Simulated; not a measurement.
```yaml
crystal:
  periodic: [false, false, false]
  atoms:
    - {symbol: W, position_ang: [0.146051, -0.004928, 0.001077]}
    - {symbol: C, position_ang: [-1.645072, 0.017443, 1.412676]}
    - {symbol: C, position_ang: [-0.819010, 1.161517, 1.742621]}
    - {symbol: C, position_ang: [0.401697, 0.634545, 2.273719]}
    - {symbol: C, position_ang: [0.351635, -0.789795, 2.233191]}
    - {symbol: C, position_ang: [-0.901942, -1.198559, 1.675421]}
    - {symbol: H, position_ang: [-2.681241, 0.063697, 1.068093]}
    - {symbol: H, position_ang: [-1.115980, 2.215667, 1.719100]}
    - {symbol: H, position_ang: [1.264096, 1.228570, 2.594420]}
    - {symbol: H, position_ang: [1.169600, -1.460213, 2.517700]}
    - {symbol: H, position_ang: [-1.271895, -2.226251, 1.591900]}
    - {symbol: C, position_ang: [-1.630324, 0.095948, -1.425725]}
    - {symbol: C, position_ang: [-0.882848, -1.102869, -1.748465]}
    - {symbol: C, position_ang: [0.375840, -0.662389, -2.269469]}
    - {symbol: C, position_ang: [0.424455, 0.761990, -2.229363]}
    - {symbol: C, position_ang: [-0.802241, 1.257293, -1.681944]}
    - {symbol: H, position_ang: [-2.670208, 0.121960, -1.090370]}
    - {symbol: H, position_ang: [-1.252377, -2.133872, -1.727095]}
    - {symbol: H, position_ang: [1.197585, -1.315070, -2.582856]}
    - {symbol: H, position_ang: [1.289437, 1.373728, -2.506966]}
    - {symbol: H, position_ang: [-1.100657, 2.308256, -1.601969]}
    - {symbol: C, position_ang: [2.213468, 0.578815, 0.030043]}
    - {symbol: C, position_ang: [2.168948, -0.728717, -0.007497]}
    - {symbol: H, position_ang: [2.936745, 1.408882, 0.049226]}
    - {symbol: H, position_ang: [2.834241, -1.605637, -0.037480]}
basis:
  gaussian: {orbitals: def2-mTZVP, final_grid: {core_spheres: 1, valence_spheres: 1, degree: 1}}
hamiltonian: {xc: {name: r2SCAN}}
accuracy: high
scf: {omitted_lower_state_checks: [starts]}
output: {forces: true}
```

```sh
$ dft run in.yaml --threads 2 --pin off --events-out ev --progress --plain --max-ram 31744MiB --backend cuda --devices 0, --max-vram 18GiB
```

Shortened log:

```
Functional definition: r2SCAN
6515 factors; integrals over basis functions are off by at most 1.6e-7 eV
mean field evaluation 1: about -14431.6779 eV, gradient 1.1e2 eV
mean field evaluation 2: about -14357.8922 eV, gradient 2.1e2 eV
mean field evaluation 4: about -14458.3430 eV, gradient 3.3e1 eV
mean field evaluation 8: about -14460.8014 eV, gradient 8.9e-1 eV
mean field evaluation 16: about -14647.8603 eV, gradient 9.4e1 eV
mean field evaluation 32: about -14866.0412 eV, gradient 6.3e-6 eV
mean field -14866.04123298 eV, -546.3169387474 hartree, gradient 2.6e-8 eV, S^2 0.000000; 0 other end points of the search recorded, 0 dependent functions left out
reference -14866.04123352 eV, -546.3169387671 hartree; 49, 49 occupied and 251, 251 virtual orbitals, 6515 factors
Total energy: -14866.04123352 eV, -546.3169387671 hartree
Atom 0 at     0.146051    -0.004928     0.001077 Å, force    55.722883    -2.034848    -0.140417 eV/Å
Atom 1 at    -1.645072     0.017443     1.412676 Å, force    46.940139    -4.469269    50.621810 eV/Å
Atom 2 at    -0.819010     1.161517     1.742621 Å, force    -5.911596   -14.290180   -14.372586 eV/Å
Atom 3 at     0.401697     0.634545     2.273719 Å, force   -20.011871   -81.112018   -22.991879 eV/Å
Atom 4 at     0.351635    -0.789795     2.233191 Å, force   -29.429470    86.161507   -31.212858 eV/Å
Atom 5 at    -0.901942    -1.198559     1.675421 Å, force     3.142029    15.113205    -5.578865 eV/Å
Atom 6 at    -2.681241     0.063697     1.068093 Å, force    11.761309    -0.234442    23.538565 eV/Å
Atom 7 at    -1.115980     2.215667     1.719100 Å, force     6.958996     0.033941    -5.733751 eV/Å
Atom 8 at     1.264096     1.228570     2.594420 Å, force   -26.192302    23.554033    21.630519 eV/Å
Atom 9 at     1.169600    -1.460213     2.517700 Å, force   -27.411042   -23.770992    22.085417 eV/Å
Atom 10 at    -1.271895    -2.226251     1.591900 Å, force     4.089061     0.766741    -7.236103 eV/Å
Atom 11 at    -1.630324     0.095948    -1.425725 Å, force    48.394059    -0.055595   -49.294970 eV/Å
Atom 12 at    -0.882848    -1.102869    -1.748465 Å, force    -3.672553    13.788640    15.003951 eV/Å
Atom 13 at     0.375840    -0.662389    -2.269469 Å, force   -15.944194    83.244863    22.978215 eV/Å
Atom 14 at     0.424455     0.761990    -2.229363 Å, force   -36.991414   -80.697205    29.734932 eV/Å
Atom 15 at    -0.802241     1.257293    -1.681944 Å, force     3.627248   -14.970089     6.398154 eV/Å
Atom 16 at    -2.670208     0.121960    -1.090370 Å, force    12.120052    -0.576957   -24.325916 eV/Å
Atom 17 at    -1.252377    -2.133872    -1.727095 Å, force     6.700982    -0.428986     6.090616 eV/Å
Atom 18 at     1.197585    -1.315070    -2.582856 Å, force   -27.574749   -22.638072   -21.819963 eV/Å
Atom 19 at     1.289437     1.373728    -2.506966 Å, force   -25.337080    23.920378   -22.802848 eV/Å
Atom 20 at    -1.100657     2.308256    -1.601969 Å, force     4.165226    -1.238225     6.948923 eV/Å
Atom 21 at     2.213468     0.578815     0.030043 Å, force    23.899844  -212.853399    -0.979119 eV/Å
Atom 22 at     2.168948    -0.728717    -0.007497 Å, force    38.220060   211.150018     1.107077 eV/Å
Atom 23 at     2.936745     1.408882     0.049226 Å, force   -23.281483     8.817110     0.402189 eV/Å
Atom 24 at     2.834241    -1.605637    -0.037480 Å, force   -23.984136    -7.180162    -0.051093 eV/Å
Dipole moment:    -0.807390     0.142496    -0.373894 e Å
Checks for a lower state left out: starts
```

Something in this input is off. What?

The integration grid is far too coarse. The calculation finished and met its thresholds. The result belongs to that input, not to the species as meant.

The run behind this (25 atoms in its input) took 15 s on one NVIDIA H100 GPU, with 2 threads of AMD EPYC 7R13. The host and GPU were shared with other jobs. The program was a development build.
